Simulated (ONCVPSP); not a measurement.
**PBE ONCV dataset for Rb (Z = 37), scalar-relativistic all-electron reference.**

rubidium, optimised norm-conserving Vanderbilt (ONCV), made with ONCVPSP 4.0.1 (PBE, scalar-relativistic). Core [Kr], reference 5s1. Waves: 5s: rc 3.30 bohr, ncon 4, nbas 8, qcut 2.1 1/bohr, 3 projectors, debl 2.7 Ha; p scattering state at 0.13 Ha: rc 2.60 bohr, ncon 3, nbas 8, qcut 3.8 1/bohr, local; d scattering state at 0.18 Ha: rc 3.05 bohr, ncon 4, nbas 9, qcut 3.3 1/bohr, 2 projectors, debl 1.5 Ha; f scattering state at 0.28 Ha: rc 3.20 bohr, ncon 3, nbas 6, qcut 3.2 1/bohr, 3 projectors, debl 1.5 Ha. Local part: the p channel. Core correction: Teter function fitted to the true core (icmod 2), fcfact 0.65.

(1) Does the generator finish with these settings?

## Answers

(1) No. ONCVPSP 4.0.1 stopped with "ERROR pspot: first pseudo wave function has node, program will stop": the optimised pseudo-wave of the first projector has a node, so the radial equation cannot be inverted for a potential. It happened in the p channel.

The ONCVPSP run behind this lasted 1.4 s of wall time on one thread (processor not recorded).
